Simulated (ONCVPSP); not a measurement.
# Cutoff test, plutonium (Pu), ONCV

ONCVPSP 4.0.1 input, shortened (lines: element, Z, core and valence counts, functional; n l f; lmax; l rc ep ncon nbas qcut; lloc lpopt rc5 dvloc0; l nproj debl; icmod fcfact rcfact), PBEsol, scalar-relativistic:

```
  Pu 94.00   13    5  -116133      upf
    1    0    2.00
    2    0    2.00
    2    1    6.00
    3    0    2.00
    3    1    6.00
    3    2   10.00
    4    0    2.00
    4    1    6.00
    4    2   10.00
    4    3   14.00
    5    0    2.00
    5    1    6.00
    5    2   10.00
    5    3    6.00
    6    0    2.00
    6    1    6.00
    7    0    1.75
    7    1    0.25
    3
    0    2.45    0.00    3    7    4.00
    1    3.50    0.00    4    9    3.20
    2    3.50    0.15    4    7    3.10
    3    1.85    0.00    3    8    7.80
    4    4    1.50    4.00
    0    2    4.00
    1    2    2.80
    2    3    3.30
    3    2    3.50
    0    0.00    0.00
```

In the d channel the program set the typed energies aside and used -0.060, 3.240, 6.540 Ha.

Task: For each optimised wave give the share of its norm inside rc, the residual kinetic energy above qcut (Ha) and the cutoffs (Ha) for errors of 10, 1, 0.1 and 0.01 mHa per electron.

Result:

```json
{"wave": "6s", "norm inside rc": "0.975", "residual KE": "2.9e-05", "10 mHa": "2.5", "1 mHa": "4.0", "0.1 mHa": "6.9", "0.01 mHa": "22.3"}
{"wave": "7s", "norm inside rc": "0.091", "residual KE": "7.9e-05", "10 mHa": "2.2", "1 mHa": "5.0", "0.1 mHa": "7.8", "0.01 mHa": "26.3"}
{"wave": "6p", "norm inside rc": "0.988", "residual KE": "8.2e-05", "10 mHa": "3.3", "1 mHa": "4.2", "0.1 mHa": "5.6", "0.01 mHa": "18.6"}
{"wave": "7p", "norm inside rc": "0.082", "residual KE": "2.4e-05", "10 mHa": "2.3", "1 mHa": "3.6", "0.1 mHa": "4.7", "0.01 mHa": "6.0"}
{"wave": "d projector 1", "norm inside rc": "0.573", "residual KE": "2.5e-04", "10 mHa": "3.1", "1 mHa": "4.2", "0.1 mHa": "6.7", "0.01 mHa": "13.2"}
{"wave": "d projector 2", "norm inside rc": "0.185", "residual KE": "1.2e-01", "10 mHa": "5.8", "1 mHa": "15.5", "0.1 mHa": "18.8", "0.01 mHa": "21.3"}
{"wave": "d projector 3", "norm inside rc": "0.145", "residual KE": "1.6e+00", "10 mHa": "26.3", "1 mHa": "34.6", "0.1 mHa": "51.2", "0.01 mHa": "85.3"}
{"wave": "5f", "norm inside rc": "0.786", "residual KE": "1.3e-04", "10 mHa": "23.8", "1 mHa": "27.4", "0.1 mHa": "32.4", "0.01 mHa": "114.3"}
{"wave": "f projector 2", "norm inside rc": "0.213", "residual KE": "2.1e-03", "10 mHa": "27.3", "1 mHa": "37.8", "0.1 mHa": "107.5", "0.01 mHa": "194.2"}
```

The occupied waves need 27 Ha and 32 Ha for 1 and 0.1 mHa. Note: ghosts flagged at negative energy: d at -50.4 eV; GHOST(+) flagged for d at 191.8 eV. A true bound ghost makes a file unfit for plane-wave use.

The ONCVPSP run behind this took 6.3 s on one thread (processor not recorded).
